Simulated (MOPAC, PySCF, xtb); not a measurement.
Ligands exchanged one at a time, Sn SiH3-C2H5. All species are isolated molecules in the gas phase. One relaxed conformer stands for each flexible species; it need not be the lowest. Strings in code marks are SMILES.

Quantity: redistribution energy (mixed species minus the weighted end members), in kJ/mol. Semi-empirical values (MOPAC) are differences of heats of formation.

Level 1: SVWN5/6-31G* (LANL2DZ on Sn) // PBE0-D3(BJ)/def2-SVP (PySCF)
Level 2: frozen-core MP2/6-31G* (LANL2DZ on Sn) // PBE0-D3(BJ)/def2-SVP (PySCF)
Level 3: AM1 // PBE0-D3(BJ)/def2-SVP (MOPAC)
Level 4: GFN2-xTB (xtb)

```csv
species,level 1,level 2,level 3,level 4
"2 of 4 SiH3 replaced by C2H5: `C[CH2][Sn]([SiH3])([SiH3])[CH2]C` (C–C–Sn–Si torsion 63°, Si–Sn–C–C torsion -56°)",2.02,6.81,90.3,-15.56
1 of 4 SiH3 replaced by C2H5: `C[CH2][Sn]([SiH3])([SiH3])[SiH3]` (C–C–Sn–Si torsion 58°),1.99,5.65,44.4,-10.18
```
